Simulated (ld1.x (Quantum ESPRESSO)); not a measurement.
**Pseudopotential generation for Pu: PAW, PBE, fully relativistic.**

ld1.x (Quantum ESPRESSO) 7.5 was run on this input:

```
&input
   title='Pu', zed=94., rel=2, dft='PBE', iswitch=3,
   config='[Rn] 5f5 6d0 7s0 7p0', rel_dist='average',
   nld=7, rlderiv=3.15, eminld=-8.0, emaxld=5.0, deld=0.04
 /
 &inputp
   pseudotype=3, lpaw=.true., tm=.true., lloc=-2, rcloc=2.35,
   nlcc=.true., rcore=0.85,
   which_augfun='BG', rmatch_augfun=0.95,
   file_pseudopw='Pu.UPF', file_wfcaegen='ae.wfc', file_wfcncgen='nc.wfc', file_beta='beta', file_chi='chi', file_wfcusgen='us.wfc'
 /
8
6S  1  0   2.00   0.00  2.15  2.90  0.0
7S  2  0   0.00   0.00  2.15  2.90  0.0
6P  2  1   6.00   0.00  2.60  2.80  0.0
7P  3  1   0.00   0.00  2.60  2.80  0.0
6D  3  2   0.00   0.00  2.00  2.20  0.0
6D  3  2   0.00  -1.30  2.00  2.20  0.0
5F  4  3   5.00   0.00  1.35  1.70  0.0
5F  4  3   0.00  -1.60  1.35  1.70  0.0
 &test
   configts(1)='5f5 6s2 6p6 6d0 7s0 7p0'
 /
```

Command:

```bash
ld1.x < Pu.in > Pu.out
```

Resulting log (shortened: banner, matrices, multipoles, cross overlaps and the repeated all-electron block are left out):

```
Program LD1 v.7.5
     --------------------------- All-electron run ----------------------------

     Pu
     dirac relativistic calculation

     atomic number is 94.00
     dft =PBE   lsd =0 sic =0 latt =0  beta=0.20 tr2=1.0E-14
     Exchange-correlation= PBE
                           (   1   4   3   4   0   0   0)
     mesh =1293 r(mesh) = 100.15362 a.u. xmin = -7.00 dx = 0.01250
     1 Ry =  13.60569312 eV, c = 137.03599908

     n l j   nl                  e(Ry)          e(Ha)          e(eV)
     Spin orbit split results
     1 0 0.5 1S 1( 2.00)     -8976.4222     -4488.2111   -122130.4457
     2 0 0.5 2S 1( 2.00)     -1691.6289      -845.8144    -23015.7834
     2 1 0.5 2P 1( 2.00)     -1631.7798      -815.8899    -22201.4958
     2 1 1.5 2P 1( 4.00)     -1318.3053      -659.1526    -17936.4568
     3 0 0.5 3S 1( 2.00)      -431.3701      -215.6851     -5869.0897
     3 1 0.5 3P 1( 2.00)      -404.2820      -202.1410     -5500.5362
     3 1 1.5 3P 1( 4.00)      -331.6347      -165.8173     -4512.1197
     4 0 0.5 4S 1( 2.00)      -112.7048       -56.3524     -1533.4275
     4 1 0.5 4P 1( 2.00)      -100.4436       -50.2218     -1366.6050
     4 1 1.5 4P 1( 4.00)       -81.2969       -40.6485     -1106.1012
     3 2 1.5 3D 1( 4.00)      -289.3402      -144.6701     -3936.6735
     3 2 2.5 3D 1( 6.00)      -274.7928      -137.3964     -3738.7464
     5 0 0.5 5S 1( 2.00)       -26.7097       -13.3548      -363.4033
     5 1 0.5 5P 1( 2.00)       -21.8789       -10.9394      -297.6771
     5 1 1.5 5P 1( 4.00)       -17.2266        -8.6133      -234.3803
     4 2 1.5 4D 1( 4.00)       -61.9558       -30.9779      -842.9520
     4 2 2.5 4D 1( 6.00)       -58.4619       -29.2310      -795.4151
     6 0 0.5 6S 1( 2.00)        -5.5127        -2.7564       -75.0048
     5 2 1.5 5D 1( 4.00)       -10.1824        -5.0912      -138.5385
     5 2 2.5 5D 1( 6.00)        -9.4891        -4.7446      -129.1061
     4 3 2.5 4F 1( 6.00)       -33.0191       -16.5096      -449.2483
     4 3 3.5 4F 1( 8.00)       -32.0916       -16.0458      -436.6281
     6 1 0.5 6P 1( 2.00)        -4.0912        -2.0456       -55.6634
     6 1 1.5 6P 1( 4.00)        -3.3100        -1.6550       -45.0344
     5 3 2.5 5F 1( 2.14)        -2.1136        -1.0568       -28.7577
     5 3 3.5 5F 1( 2.86)        -2.0301        -1.0150       -27.6207
     6 2 1.5 6D 1( 0.00)        -1.7092        -0.8546       -23.2542
     6 2 2.5 6D 1( 0.00)        -1.6425        -0.8212       -22.3470
     7 0 0.5 7S 1( 0.00)        -1.6574        -0.8287       -22.5496
     7 1 0.5 7P 1( 0.00)        -1.3074        -0.6537       -17.7886
     7 1 1.5 7P 1( 0.00)        -1.1628        -0.5814       -15.8207
     Averaged results
     1 0     1S 1( 2.00)     -8976.4222     -4488.2111   -122130.4457
     2 0     2S 1( 2.00)     -1691.6289      -845.8144    -23015.7834
     2 1     2P 1( 6.00)     -1422.7968      -711.3984    -19358.1365
     3 0     3S 1( 2.00)      -431.3701      -215.6851     -5869.0897
     3 1     3P 1( 6.00)      -355.8504      -177.9252     -4841.5919
     4 0     4S 1( 2.00)      -112.7048       -56.3524     -1533.4275
     4 1     4P 1( 6.00)       -87.6792       -43.8396     -1192.9358
     3 2     3D 1(10.00)      -280.6117      -140.3059     -3817.9172
     5 0     5S 1( 2.00)       -26.7097       -13.3548      -363.4033
     5 1     5P 1( 6.00)       -18.7774        -9.3887      -255.4793
     4 2     4D 1(10.00)       -59.8595       -29.9297      -814.4298
     6 0     6S 1( 2.00)        -5.5127        -2.7564       -75.0048
     5 2     5D 1(10.00)        -9.7664        -4.8832      -132.8791
     4 3     4F 1(14.00)       -32.4891       -16.2446      -442.0368
     6 1     6P 1( 6.00)        -3.5704        -1.7852       -48.5774
     5 3     5F 1( 5.00)        -2.0659        -1.0329       -28.1080
     6 2     6D 1( 0.00)        -1.6691        -0.8346       -22.7099
     7 0     7S 1( 0.00)        -1.6574        -0.8287       -22.5496
     7 1     7P 1( 0.00)        -1.2110        -0.6055       -16.4766

     final scf error:  7.0E-15 reached in  32 iterations

     Etot =  -59381.150930 Ry,  -29690.575465 Ha, -807921.716838 eV

     Ekin =   73798.723373 Ry,   36899.361687 Ha, 1004082.783086 eV
     Encl = -154084.980514 Ry,  -77042.490257 Ha,-2096432.959741 eV
     Eh   =   21900.443722 Ry,   10950.221861 Ha,  297970.716533 eV
     Exc  =    -995.337510 Ry,    -497.668755 Ha,  -13542.256715 eV

     normalization and overlap integrals

     s(1S/1S) =  1.000000  <r> =   0.0132  <r2> =    0.0002  r(max) =   0.0078
     s(2S/2S) =  1.000000  <r> =   0.0546  <r2> =    0.0036  r(max) =   0.0465
     s(2P/2P) =  1.000000  <r> =   0.0441  <r2> =    0.0025  r(max) =   0.0340
     s(2P/2P) =  1.000000  <r> =   0.0546  <r2> =    0.0036  r(max) =   0.0426
     s(3S/3S) =  1.000000  <r> =   0.1424  <r2> =    0.0234  r(max) =   0.1329
     s(3P/3P) =  1.000000  <r> =   0.1336  <r2> =    0.0210  r(max) =   0.1233
     s(3P/3P) =  1.000000  <r> =   0.1525  <r2> =    0.0271  r(max) =   0.1415
     s(4S/4S) =  1.000000  <r> =   0.3089  <r2> =    0.1079  r(max) =   0.2957
     s(4P/4P) =  1.000000  <r> =   0.3069  <r2> =    0.1074  r(max) =   0.2921
     s(4P/4P) =  1.000000  <r> =   0.3440  <r2> =    0.1344  r(max) =   0.3268
     s(3D/3D) =  1.000000  <r> =   0.1313  <r2> =    0.0202  r(max) =   0.1088
     s(3D/3D) =  1.000000  <r> =   0.1369  <r2> =    0.0219  r(max) =   0.1130
     s(5S/5S) =  1.000000  <r> =   0.6396  <r2> =    0.4574  r(max) =   0.6106
     s(5P/5P) =  1.000000  <r> =   0.6638  <r2> =    0.4949  r(max) =   0.6261
     s(5P/5P) =  1.000000  <r> =   0.7430  <r2> =    0.6196  r(max) =   0.7006
     s(4D/4D) =  1.000000  <r> =   0.3398  <r2> =    0.1330  r(max) =   0.3148
     s(4D/4D) =  1.000000  <r> =   0.3508  <r2> =    0.1415  r(max) =   0.3228
     s(6S/6S) =  1.000000  <r> =   1.4016  <r2> =    2.1916  r(max) =   1.2927
     s(5D/5D) =  1.000000  <r> =   0.8265  <r2> =    0.7757  r(max) =   0.7458
     s(5D/5D) =  1.000000  <r> =   0.8543  <r2> =    0.8288  r(max) =   0.7743
     s(4F/4F) =  1.000000  <r> =   0.3379  <r2> =    0.1335  r(max) =   0.2744
     s(4F/4F) =  1.000000  <r> =   0.3433  <r2> =    0.1376  r(max) =   0.2778
     s(6P/6P) =  1.000000  <r> =   1.5554  <r2> =    2.7114  r(max) =   1.4109
     s(6P/6P) =  1.000000  <r> =   1.7762  <r2> =    3.5337  r(max) =   1.5987
     s(5F/5F) =  1.000000  <r> =   1.2796  <r2> =    1.9817  r(max) =   0.9697
     s(5F/5F) =  1.000000  <r> =   1.3126  <r2> =    2.0889  r(max) =   0.9942
     s(6D/6D) =  1.000000  <r> =   2.4249  <r2> =    6.6615  r(max) =   2.0786
     s(6D/6D) =  1.000000  <r> =   2.5130  <r2> =    7.1463  r(max) =   2.1581
     s(7S/7S) =  1.000000  <r> =   3.1825  <r2> =   11.2198  r(max) =   2.9497
     s(7P/7P) =  1.000000  <r> =   3.6391  <r2> =   14.6901  r(max) =   3.3845
     s(7P/7P) =  1.000000  <r> =   4.0157  <r2> =   17.8909  r(max) =   3.7875

     ------------------------ End of All-electron run ------------------------

     --------------------- Generating PAW atomic setup --------------------

      Generating local potential from pseudized AE potential:
      Matching radius rcloc =   2.3500
      Enforcing V''(0)=0 (lloc=-2)

      Local pseudo, rcloc= 2.355 Estimated cut-off energy=     5.66 Ry

      Computing core charge for nlcc:

       r > 0.86 : true rho core
       r < 0.86 : rho core = a sin(br)/r    a=  50.84  b=   2.93

      Integrated core pseudo-charge :  21.91

     Fully relativistic calculation: |psi|^2

     Wfc 6S LC norm =  0.99967627 SC norm =  0.00032371 missing  0.00000002
     Speed at rcutus      0.226 a.u.,  v/c =  0.001646,  (v/c)^2 = -0.00000271

     Wfc 7S LC norm =  0.99993105 SC norm =  0.00006619 missing  0.00000275
     Speed at rcutus      0.640 a.u.,  v/c =  0.004669,  (v/c)^2 =  0.00002180

     Wfc 6P LC norm =  0.99973887 SC norm =  0.00026109 missing  0.00000004
     Speed at rcutus      0.292 a.u.,  v/c =  0.002130,  (v/c)^2 = -0.00000454

     Wfc 6P LC norm =  0.99979952 SC norm =  0.00020016 missing  0.00000032
     Speed at rcutus      0.300 a.u.,  v/c =  0.002186,  (v/c)^2 = -0.00000478

     Wfc 7P LC norm =  0.99994572 SC norm =  0.00005383 missing  0.00000045
     Speed at rcutus      0.640 a.u.,  v/c =  0.004669,  (v/c)^2 =  0.00002180

     Wfc 7P LC norm =  0.99995323 SC norm =  0.00004222 missing  0.00000456
     Speed at rcutus      0.504 a.u.,  v/c =  0.003678,  (v/c)^2 =  0.00001353

     Wfc 6D LC norm =  0.99989582 SC norm =  0.00010406 missing  0.00000012
     Speed at rcutus      1.052 a.u.,  v/c =  0.007678,  (v/c)^2 =  0.00005895

     Wfc 6D LC norm =  0.99990299 SC norm =  0.00009381 missing  0.00000320
     Speed at rcutus      1.056 a.u.,  v/c =  0.007704,  (v/c)^2 =  0.00005935

     Wfc 5F LC norm =  0.99963201 SC norm =  0.00036798 missing  0.00000001
     Speed at rcutus      1.183 a.u.,  v/c =  0.008632,  (v/c)^2 =  0.00007452

     Wfc 5F LC norm =  0.99964818 SC norm =  0.00035155 missing  0.00000026
     Speed at rcutus      1.222 a.u.,  v/c =  0.008917,  (v/c)^2 =  0.00007952
      Wfc-us  6S rcutus= 2.877  Estimated cut-off energy=     7.23 Ry
      Wfc-us  7S rcutus= 2.877  Estimated cut-off energy=    14.81 Ry
      Wfc-us  6P rcutus= 2.806  Estimated cut-off energy=    11.32 Ry
      Wfc-us  6P rcutus= 2.806  Estimated cut-off energy=    11.01 Ry
      Wfc-us  7P rcutus= 2.806  Estimated cut-off energy=     8.72 Ry
      Wfc-us  7P rcutus= 2.806  Estimated cut-off energy=    20.57 Ry
      Wfc-us  6D rcutus= 2.185  Estimated cut-off energy=    23.42 Ry
      Wfc-us  6D rcutus= 2.185  Estimated cut-off energy=    23.27 Ry
      Wfc-us  6D rcutus= 2.185  Estimated cut-off energy=    24.16 Ry
      Wfc-us  6D rcutus= 2.185  Estimated cut-off energy=    23.83 Ry
      Wfc-us  5F rcutus= 1.702  Estimated cut-off energy=    54.90 Ry
      Wfc-us  5F rcutus= 1.702  Estimated cut-off energy=    54.78 Ry
      Wfc-us  5F rcutus= 1.702  Estimated cut-off energy=    58.86 Ry
      Wfc-us  5F rcutus= 1.702  Estimated cut-off energy=    57.69 Ry

     Required augmentation: BG   radius:    0.950000
     Message from routine us2paw:
     WARNING: using Bloechl style augmentation functions is not a good idea, as analytical overlap are not implemented in pwscf: use BESSEL or GAUSS instead.
     Message from routine us2paw:
     WARNING: using Bloechl style augmentation functions is not a good idea, as analytical overlap are not implemented in pwscf: use BESSEL or GAUSS instead.
     Message from routine us2paw:
     WARNING: using Bloechl style augmentation functions is not a good idea, as analytical overlap are not implemented in pwscf: use BESSEL or GAUSS instead.
     Message from routine us2paw:
     WARNING: using Bloechl style augmentation functions is not a good idea, as analytical overlap are not implemented in pwscf: use BESSEL or GAUSS instead.
     [... 1 repeated lines left out ...]
     WARNING: using Bloechl style augmentation functions is not a good idea, as analytical overlap are not implemented in pwscf: use BESSEL or GAUSS instead.
     [... 1 repeated lines left out ...]
     WARNING: using Bloechl style augmentation functions is not a good idea, as analytical overlap are not implemented in pwscf: use BESSEL or GAUSS instead.
     [... 1 repeated lines left out ...]
     WARNING: using Bloechl style augmentation functions is not a good idea, as analytical overlap are not implemented in pwscf: use BESSEL or GAUSS instead.
     [... 1 repeated lines left out ...]
     WARNING: using Bloechl style augmentation functions is not a good idea, as analytical overlap are not implemented in pwscf: use BESSEL or GAUSS instead.
     [... 1 repeated lines left out ...]
     WARNING: using Bloechl style augmentation functions is not a good idea, as analytical overlap are not implemented in pwscf: use BESSEL or GAUSS instead.
     [... 1 repeated lines left out ...]
     WARNING: using Bloechl style augmentation functions is not a good idea, as analytical overlap are not implemented in pwscf: use BESSEL or GAUSS instead.
     [... 1 repeated lines left out ...]
     WARNING: using Bloechl style augmentation functions is not a good idea, as analytical overlap are not implemented in pwscf: use BESSEL or GAUSS instead.
     [... 1 repeated lines left out ...]
     WARNING: using Bloechl style augmentation functions is not a good idea, as analytical overlap are not implemented in pwscf: use BESSEL or GAUSS instead.
     [... 1 repeated lines left out ...]
     WARNING: using Bloechl style augmentation functions is not a good idea, as analytical overlap are not implemented in pwscf: use BESSEL or GAUSS instead.
     [... 1 repeated lines left out ...]
     WARNING: using Bloechl style augmentation functions is not a good idea, as analytical overlap are not implemented in pwscf: use BESSEL or GAUSS instead.
     [... 1 repeated lines left out ...]
     WARNING: using Bloechl style augmentation functions is not a good idea, as analytical overlap are not implemented in pwscf: use BESSEL or GAUSS instead.
     [... 1 repeated lines left out ...]
     WARNING: using Bloechl style augmentation functions is not a good idea, as analytical overlap are not implemented in pwscf: use BESSEL or GAUSS instead.
     [... 1 repeated lines left out ...]
     WARNING: using Bloechl style augmentation functions is not a good idea, as analytical overlap are not implemented in pwscf: use BESSEL or GAUSS instead.
     [... 1 repeated lines left out ...]
     WARNING: using Bloechl style augmentation functions is not a good idea, as analytical overlap are not implemented in pwscf: use BESSEL or GAUSS instead.
     [... 1 repeated lines left out ...]
     WARNING: using Bloechl style augmentation functions is not a good idea, as analytical overlap are not implemented in pwscf: use BESSEL or GAUSS instead.
     [... 1 repeated lines left out ...]
     WARNING: using Bloechl style augmentation functions is not a good idea, as analytical overlap are not implemented in pwscf: use BESSEL or GAUSS instead.
     [... 1 repeated lines left out ...]
     WARNING: using Bloechl style augmentation functions is not a good idea, as analytical overlap are not implemented in pwscf: use BESSEL or GAUSS instead.
     [... 1 repeated lines left out ...]
     WARNING: using Bloechl style augmentation functions is not a good idea, as analytical overlap are not implemented in pwscf: use BESSEL or GAUSS instead.
     [... 1 repeated lines left out ...]
     WARNING: using Bloechl style augmentation functions is not a good idea, as analytical overlap are not implemented in pwscf: use BESSEL or GAUSS instead.
     [... 1 repeated lines left out ...]
     WARNING: using Bloechl style augmentation functions is not a good idea, as analytical overlap are not implemented in pwscf: use BESSEL or GAUSS instead.
     [... 1 repeated lines left out ...]
     WARNING: using Bloechl style augmentation functions is not a good idea, as analytical overlap are not implemented in pwscf: use BESSEL or GAUSS instead.
     [... 1 repeated lines left out ...]
     WARNING: using Bloechl style augmentation functions is not a good idea, as analytical overlap are not implemented in pwscf: use BESSEL or GAUSS instead.
     [... 1 repeated lines left out ...]
     WARNING: using Bloechl style augmentation functions is not a good idea, as analytical overlap are not implemented in pwscf: use BESSEL or GAUSS instead.
     [... 1 repeated lines left out ...]
     WARNING: using Bloechl style augmentation functions is not a good idea, as analytical overlap are not implemented in pwscf: use BESSEL or GAUSS instead.
     [... 1 repeated lines left out ...]
     WARNING: using Bloechl style augmentation functions is not a good idea, as analytical overlap are not implemented in pwscf: use BESSEL or GAUSS instead.
     Gaussians generated with zeta:    36.634349

     Estimated PAW energy =-1112.146937 Ryd

     ------------------- End of pseudopotential generation -------------------

     Computing logarithmic derivative in   3.15969
     Computing logarithmic derivative in   3.15969
     Computing the partial wave expansion
     R is outside the sphere for l=    0 j= 0.50
     R is outside the sphere for l=    0 j= 0.50
     R is outside the sphere for l=    1 j= 0.50
     R is outside the sphere for l=    1 j= 0.50
     R is outside the sphere for l=    1 j= 1.50
     R is outside the sphere for l=    1 j= 1.50
     R is outside the sphere for l=    2 j= 1.50
     R is outside the sphere for l=    2 j= 1.50
     R is outside the sphere for l=    2 j= 2.50
     R is outside the sphere for l=    2 j= 2.50
     R is outside the sphere for l=    3 j= 2.50
     R is outside the sphere for l=    3 j= 2.50
     R is outside the sphere for l=    3 j= 3.50
     R is outside the sphere for l=    3 j= 3.50

     ---------------------- Testing the pseudopotential ----------------------

     Pu
     dirac relativistic calculation

     atomic number is 94.00   valence charge is 16.00
     dft = SLA  PW   PBX  PBC   lsd =0 sic =0 latt =0  beta=0.20 tr2=1.0E-14
     mesh =1293 r(mesh) = 100.15362 xmin = -7.00 dx = 0.01250

     n l  j  nl             e AE (Ry)       e PS (Ry)    De AE-PS (Ry)
     4 3 2.5 5F   1( 2.14)       -2.11365       -2.11365        0.00000
     4 3 3.5 5F   1( 2.86)       -2.03008       -2.03009        0.00000
     1 0 0.5 6S   1( 2.00)       -5.51275       -5.51275        0.00000
     2 1 0.5 6P   1( 2.00)       -4.09119       -4.09119        0.00000
     2 1 1.5 6P   1( 4.00)       -3.30997       -3.30997        0.00000
     3 2 1.5 6D   1( 0.00)       -1.70915       -1.70915       -0.00000
     3 2 2.5 6D   1( 0.00)       -1.64247       -1.64248        0.00001
     2 0 0.5 7S   1( 0.00)       -1.65737       -1.65737        0.00000
     3 1 0.5 7P   1( 0.00)       -1.30744       -1.30743       -0.00000
     3 1 1.5 7P   1( 0.00)       -1.16280       -1.16280        0.00000

     eps = 2.7E-15  iter =  8

     Etot =  -59381.150930 Ry,  -29690.575465 Ha, -807921.716838 eV
     Etotps = -1112.146939 Ry,    -556.073470 Ha,  -15131.529961 eV

     Ekin =     301.640426 Ry,     150.820213 Ha,    4104.027064 eV
     Encl =    -519.769201 Ry,    -259.884600 Ha,   -7071.820239 eV
     Ehrt =     101.319344 Ry,      50.659672 Ha,    1378.519896 eV
     Ecxc =    -995.337508 Ry,    -497.668754 Ha,  -13542.256681 eV
     (Ecc =     -56.594868 Ry,     -28.297434 Ha,    -770.012402 eV)

     ---------------------- End of pseudopotential test ----------------------
```

Generation and configuration tests took about 3.2 s on one core of a shared server CPU.
